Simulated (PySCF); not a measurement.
PySCF input (M06-L/def2-TZVPD):

```python
from pyscf import gto, scf, dft

mol = gto.M(
    atom='''
    Ga   -0.00000000   -0.00000000   -0.77799776
    Cl    0.00000000    0.00000000    1.41870179
    ''',
    basis='def2-tzvpd',
    charge=0,
    spin=2,
    symmetry='C2v',
    verbose=4,
)

mf = dft.UKS(mol, xc='m06l').density_fit(auxbasis='def2-universal-jkfit')
mf.grids.level = 4
mf.conv_tol = 1e-9
mf.max_cycle = 100
mf.max_memory = 1500
mf.kernel()
if not mf.converged:
    mf = mf.newton()
    mf.kernel(mf.make_rdm1())
mf.analyze()
```

Output:

```
PySCF version 2.14.0

[INPUT] verbose = 4
[INPUT] num. atoms = 2
[INPUT] num. electrons = 48
[INPUT] charge = 0
[INPUT] spin (= nelec alpha-beta = 2S) = 2
[INPUT] symmetry C2v subgroup None
[INPUT] Mole.unit = angstrom
[INPUT] Symbol           X                Y                Z      unit          X                Y                Z       unit  Magmom
[INPUT]  1 Ga     0.000000000000   0.000000000000  -0.777997760000 AA    0.000000000000   0.000000000000  -1.470202691925 Bohr   0.0
[INPUT]  2 Cl     0.000000000000   0.000000000000   1.418701790000 AA    0.000000000000   0.000000000000   2.680957835530 Bohr   0.0

nuclear repulsion = 126.952450167725
point group symmetry = Coov, use subgroup C2v
symmetry origin: [ 0.00000000e+00  0.00000000e+00 -5.11800824e-09]
symmetry axis x: [1. 0. 0.]
symmetry axis y: [0. 1. 0.]
symmetry axis z: [0. 0. 1.]
num. orbitals of irrep A1 = 44
num. orbitals of irrep A2 = 10
num. orbitals of irrep B1 = 23
num. orbitals of irrep B2 = 23
number of shells = 34
number of NR pGTOs = 178
number of NR cGTOs = 100
basis = def2-tzvpd
ecp = {}

******** <class 'pyscf.df.df_jk.DFSymAdaptedUKS'> ********
method = DFSymAdaptedUKS
initial guess = minao
damping factor = 0
level_shift factor = 0
DIIS = <class 'pyscf.scf.diis.CDIIS'>
diis_start_cycle = 1
diis_space = 8
diis_damp = 0
SCF conv_tol = 1e-09
SCF conv_tol_grad = None
SCF max_cycles = 100
direct_scf = False
number electrons alpha = 25  beta = 23
XC library pyscf.dft.libxc version 7.1.2
    S. Lehtola, C. Steigemann, M. J. T. Oliveira, and M. A. L. Marques,  SoftwareX 7, 1–5 (2018)
XC functionals = m06l
    Y. Zhao and D. G. Truhlar,  J. Chem. Phys. 125, 194101 (2006)
    Y. Zhao and D. G. Truhlar,  J. Chem. Phys. 125, 194101 (2006)
    Y. Zhao and D. G. Truhlar,  Theor. Chem. Acc. 120, 215 (2008)
radial grids:
    Treutler-Ahlrichs [JCP 102, 346 (1995); DOI:10.1063/1.469408] (M4) radial grids

becke partition: Becke, JCP 88, 2547 (1988); DOI:10.1063/1.454033
pruning grids: <function nwchem_prune>
grids dens level: 4
symmetrized grids: C2v
atomic radii adjust function: <function treutler_atomic_radii_adjust>
small_rho_cutoff = 0
Freeze 0 electrons in irreps []
    48 free electrons in irreps A1 A2 B1 B2
[...]
WARN: beta-A1 LUMO -0.233662857946769 < system HOMO -0.120099944714038

Extra cycle  E= -2384.93201209003  delta_E= -3.91e-11  |g|= 2.18e-06  |ddm|= 1.74e-05
converged SCF energy = -2384.93201209003  <S^2> = 2.0030532  2S+1 = 3.0020348
**** SCF Summaries ****
Total Energy =                       -2384.932012090029730
Nuclear Repulsion Energy =             126.952450167725488
One-electron Energy =                -3572.283994066799551
Two-electron Energy =                 1060.399531809044447
Two-electron Coulomb Energy =         1163.684236305493414
DFT Exchange-Correlation Energy =     -103.284704496448995
HOMO-LUMO gap [eV] =                    -3.090204269531589
Wave-function symmetry = B1
alpha occupancy for each irrep:     A1   A2   B1   B2
                                    13    1    6    5
beta  occupancy for each irrep:     A1   A2   B1   B2
                                    12    1    5    5
**** MO energy ****
alpha MO #1 (A1 #1), energy= -371.939706301247 occ= 1
alpha MO #2 (A1 #2), energy= -101.185957753335 occ= 1
alpha MO #3 (A1 #3), energy= -45.8402566923003 occ= 1
alpha MO #4 (B2 #1), energy= -40.4968898457899 occ= 1
alpha MO #5 (A1 #4), energy= -40.4948675388734 occ= 1
alpha MO #6 (B1 #1), energy= -40.4940695911448 occ= 1
alpha MO #7 (A1 #5), energy= -9.41402852085255 occ= 1
alpha MO #8 (A1 #6), energy= -7.12352242825471 occ= 1
alpha MO #9 (B2 #2), energy= -7.11438320285788 occ= 1
alpha MO #10 (B1 #2), energy= -7.11359310632455 occ= 1
alpha MO #11 (A1 #7), energy= -5.53139243569361 occ= 1
alpha MO #12 (B2 #3), energy= -3.77279563266258 occ= 1
alpha MO #13 (A1 #8), energy= -3.76683845749409 occ= 1
alpha MO #14 (B1 #3), energy= -3.76201925384413 occ= 1
alpha MO #15 (A1 #9), energy= -0.815392792124314 occ= 1
alpha MO #16 (B2 #4), energy= -0.793553202362203 occ= 1
alpha MO #17 (A2 #1), energy= -0.789439138542305 occ= 1
alpha MO #18 (A1 #10), energy= -0.789367975289666 occ= 1
alpha MO #19 (B1 #4), energy= -0.785559449164341 occ= 1
alpha MO #20 (A1 #11), energy= -0.767492657087244 occ= 1
alpha MO #21 (A1 #12), energy= -0.418650264217444 occ= 1
alpha MO #22 (B2 #5), energy= -0.315676997832078 occ= 1
alpha MO #23 (B1 #5), energy= -0.312382502594248 occ= 1
alpha MO #24 (A1 #13), energy= -0.290755114795161 occ= 1
alpha MO #25 (B1 #6), energy= -0.120099944714038 occ= 1
alpha MO #26 (B2 #6), energy= -0.0979123940449043 occ= 0
alpha MO #27 (A1 #14), energy= -0.0104770464620111 occ= 0
alpha MO #28 (A1 #15), energy= 0.00495827552413878 occ= 0
alpha MO #29 (A1 #16), energy= 0.036476158291979 occ= 0
alpha MO #30 (B2 #7), energy= 0.045508524992929 occ= 0
alpha MO #31 (B1 #7), energy= 0.045544819699046 occ= 0
alpha MO #32 (A1 #17), energy= 0.0646006850873509 occ= 0
alpha MO #33 (A2 #2), energy= 0.0663270051251938 occ= 0
alpha MO #34 (A1 #18), energy= 0.0830261431337226 occ= 0
alpha MO #35 (B1 #8), energy= 0.0864360470521817 occ= 0
alpha MO #36 (B2 #8), energy= 0.0870298996476233 occ= 0
alpha MO #37 (A1 #19), energy= 0.154573661217327 occ= 0
alpha MO #38 (A2 #3), energy= 0.199110123411788 occ= 0
alpha MO #39 (A1 #20), energy= 0.199976660946753 occ= 0
alpha MO #40 (B2 #9), energy= 0.204631200655855 occ= 0
alpha MO #41 (B1 #9), energy= 0.205007275180494 occ= 0
alpha MO #42 (A1 #21), energy= 0.224738676288037 occ= 0
alpha MO #43 (A2 #4), energy= 0.246471906111272 occ= 0
alpha MO #44 (B1 #10), energy= 0.255360171822717 occ= 0
alpha MO #45 (A1 #22), energy= 0.259828177188172 occ= 0
alpha MO #46 (A1 #23), energy= 0.278837592836921 occ= 0
alpha MO #47 (B2 #10), energy= 0.285114145857833 occ= 0
alpha MO #48 (B1 #11), energy= 0.331943926853702 occ= 0
alpha MO #49 (B2 #11), energy= 0.337170418950139 occ= 0
alpha MO #50 (A1 #24), energy= 0.389048592273575 occ= 0
alpha MO #51 (A1 #25), energy= 0.422340774604887 occ= 0
alpha MO #52 (B2 #12), energy= 0.50757755870144 occ= 0
alpha MO #53 (B1 #12), energy= 0.51107788078733 occ= 0
alpha MO #54 (A1 #26), energy= 0.553658213493794 occ= 0
alpha MO #55 (B2 #13), energy= 0.58490156963008 occ= 0
alpha MO #56 (B1 #13), energy= 0.587091673420568 occ= 0
alpha MO #57 (A1 #27), energy= 0.594925249010632 occ= 0
alpha MO #58 (A2 #5), energy= 0.595325948912511 occ= 0
alpha MO #59 (A1 #28), energy= 0.739331980944524 occ= 0
alpha MO #60 (A2 #6), energy= 0.864298398824418 occ= 0
alpha MO #61 (A1 #29), energy= 0.87410084758443 occ= 0
alpha MO #62 (B1 #14), energy= 0.886837622681497 occ= 0
alpha MO #63 (B2 #14), energy= 0.896527833207899 occ= 0
alpha MO #64 (B1 #15), energy= 0.897810437874586 occ= 0
alpha MO #65 (B2 #15), energy= 0.902831345963229 occ= 0
alpha MO #66 (A1 #30), energy= 0.920620952512458 occ= 0
alpha MO #67 (A2 #7), energy= 0.923368641889743 occ= 0
alpha MO #68 (A1 #31), energy= 0.942380895577717 occ= 0
alpha MO #69 (A1 #32), energy= 1.07928731284148 occ= 0
alpha MO #70 (B2 #16), energy= 1.09704675575994 occ= 0
alpha MO #71 (B1 #16), energy= 1.09877391959548 occ= 0
alpha MO #72 (A1 #33), energy= 1.24625169896793 occ= 0
alpha MO #73 (A1 #34), energy= 1.96469210242142 occ= 0
alpha MO #74 (A2 #8), energy= 1.96485594605765 occ= 0
alpha MO #75 (B1 #17), energy= 2.00425054393313 occ= 0
alpha MO #76 (B2 #17), energy= 2.00448930360463 occ= 0
alpha MO #77 (A1 #35), energy= 2.01241115799225 occ= 0
alpha MO #78 (B1 #18), energy= 2.11352064086116 occ= 0
alpha MO #79 (B2 #18), energy= 2.11354817978342 occ= 0
alpha MO #80 (A1 #36), energy= 2.13113862582194 occ= 0
alpha MO #81 (A2 #9), energy= 2.13114556204476 occ= 0
alpha MO #82 (A1 #37), energy= 2.22029567061424 occ= 0
alpha MO #83 (B2 #19), energy= 2.25419271129931 occ= 0
alpha MO #84 (B1 #19), energy= 2.26312688216171 occ= 0
alpha MO #85 (A1 #38), energy= 2.34280083475798 occ= 0
alpha MO #86 (A2 #10), energy= 2.3472721795264 occ= 0
alpha MO #87 (B1 #20), energy= 2.38924395610867 occ= 0
alpha MO #88 (B2 #20), energy= 2.38940199203795 occ= 0
alpha MO #89 (B2 #21), energy= 2.51218482708907 occ= 0
alpha MO #90 (B1 #21), energy= 2.51796723134038 occ= 0
alpha MO #91 (A1 #39), energy= 2.56789787788214 occ= 0
alpha MO #92 (A1 #40), energy= 2.77305481868259 occ= 0
alpha MO #93 (B2 #22), energy= 3.20055652408765 occ= 0
alpha MO #94 (B1 #22), energy= 3.20990258026603 occ= 0
alpha MO #95 (A1 #41), energy= 3.64911663715515 occ= 0
alpha MO #96 (A1 #42), energy= 4.77178075264103 occ= 0
alpha MO #97 (B2 #23), energy= 10.8674304318829 occ= 0
alpha MO #98 (B1 #23), energy= 10.8699253950152 occ= 0
alpha MO #99 (A1 #43), energy= 11.206010853473 occ= 0
alpha MO #100 (A1 #44), energy= 24.9147587105171 occ= 0
beta  MO #1 (A1 #1), energy= -371.937412122704 occ= 1
beta  MO #2 (A1 #2), energy= -101.182887321148 occ= 1
[...]
```

This is an excited triplet: at this geometry the singlet lies 3.36 eV lower at CCSD(T)/CBS(def2-TZVPPD,def2-QZVPPD).
